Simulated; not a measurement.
The numbers below are computed, except where a source is named.
Species: the silver ion Ag4+. Configuration: [Kr] 4d7.

Level of theory: scalar-relativistic Kohn-Sham, r2SCAN, spin-polarised, spherical densities, finite nucleus; open shells are filled with parallel spins first (spin-orbit coupling, left out, can overturn this in heavy ions); meta-GGA in the generalised Kohn-Sham scheme; Fermi nuclear charge, rms radius 4.5454 fm (a radial shooting solver on a logarithmic mesh with Libxc functionals).

Energy parts (hartree):
| part | energy |
|---|---|
| total | -5312.41718 |
| kinetic | 5519.38159 |
| electron-nucleus | -12750.97192 |
| Hartree | 2066.97575 |
| exchange-correlation | -147.80260 |

Orbitals (lengths in bohr, moments of r in powers of bohr; r(max) is where P^2 peaks):
orbital  occ.  eigenvalue (hartree)     <r^2>   r(max)      <r^4>  <1/r>
1s up       1             -934.8184  0.001309  0.02016  4.460e-06  49.43
1s down     1             -934.8189  0.001309  0.02016  4.460e-06  49.43
2s up       1             -140.0100   0.02145   0.1139  0.0007918  11.24
2s down     1             -139.9741   0.02144   0.1139  0.0007915  11.25
2p up       3             -125.6983   0.01692  0.09117  0.0005689  10.85
2p down     3             -125.6718   0.01691  0.09116  0.0005686  10.85
3s up       1             -27.62364    0.1546   0.3320    0.03666  3.959
3s down     1             -27.61518    0.1546   0.3321    0.03662  3.957
3p up       3             -22.88819    0.1564   0.3254    0.03937  3.765
3p down     3             -22.87574    0.1563   0.3255    0.03929  3.764
3d up       5             -15.44501    0.1423   0.2742    0.03799  3.531
3d down     5             -15.41804    0.1422   0.2745    0.03787  3.530
4s up       1              -5.71578    0.9230   0.8219      1.261  1.519
4s down     1              -5.59041    0.9201   0.8194      1.256  1.525
4p up       3              -4.31805     1.091   0.8724      1.819  1.380
4p down     3              -4.18819     1.090   0.8699      1.824  1.383
4d up       5              -2.26621     1.651   0.9950      4.611  1.106
4d down     2              -2.13781     1.688   0.9954      4.905  1.101

The highest occupied level is 4d down at -58.173 eV. The electron density at the nucleus is 1.493e+05 e/bohr^3 (large components only).

The calculation behind this took 0.14 s of wall time on one thread (processor not recorded).
